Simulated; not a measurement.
Reactions of C3H7Br, SMILES `CCCBr`.

Isolated molecules relaxed with PBE0-D4/def2-TZVP; ΔE leaves out vibrations. CCSD(T)/CBS adds triple-zeta CCSD(T) − MP2 to the extrapolated MP2 energy (def2 sets, frozen cores). This one scheme is used for every species, atoms too. Open shells (•) are unrestricted, without spin–orbit coupling. Spin–orbit coupling would lower the free atoms: a little for C; clearly for Br. Bonds to Br are less sure, by a few kJ/mol each and by 10 to 20 or more in all where they break to atoms, as the def2 sets lack core-valence functions. Scalar relativity is left out up to krypton. Each species was taken in one conformer, which may not be the lowest.

| reaction | CCSD/CBS(def2) (kcal/mol) |
| --- | --- |
| `CCCBr` + H–F → `CCCF` + HBr | 7.9 |
| `CCCBr` + HBr → `BrCBr` + ethane | 9.8 |
| `CCCBr` + `CO[Si](F)(S)Cl` → `CO[Si](F)(Cl)SC` + `CCBr` | 3.6 |
| `CCCBr` + `F[Si](S)(Cl)Cl` → `CS[Si](F)(Cl)Cl` + `CCBr` | 2.4 |
| `CCCBr` → `CC(C)Br` | -2.3 |
| `CCCBr` + H₂ → `CCBr` + CH₄ | -16.6 |
| `CCCBr` → `CCBr` + `[CH2]` (triplet) | 101.8 |
| `CCCBr` + ethane → `CCCCBr` + CH₄ | -2.0 |
| `CCCBr` → Br• + 3 C• + 7 H• | 965.2 |
| `CCCBr` + HCl → `ClCBr` + ethane | 11.5 |

(1) Give the CCSD(T)/CBS values in the same order. (An estimate is asked.)

Largest T1 diagnostic: 0.011, for `[CH2]` (triplet).

## Answers

(1) The calculation gave: 8.7, 9.6, 3.4, 2.2, -2.5, -15.7, 104.6, -2.3, 977.0, 11.4 kcal/mol.

Wall times of runs on species here: PBE0-D4/def2-TZVP vibrational analysis (14 runs), 0.15 s to 2.9 min each. They ran on 2 to 4 threads of various AMD EPYC, Arm Neoverse and Intel Xeon processors (where recorded), plus one NVIDIA H100 GPU for one of the runs. Some shared hosts and GPUs; development build.
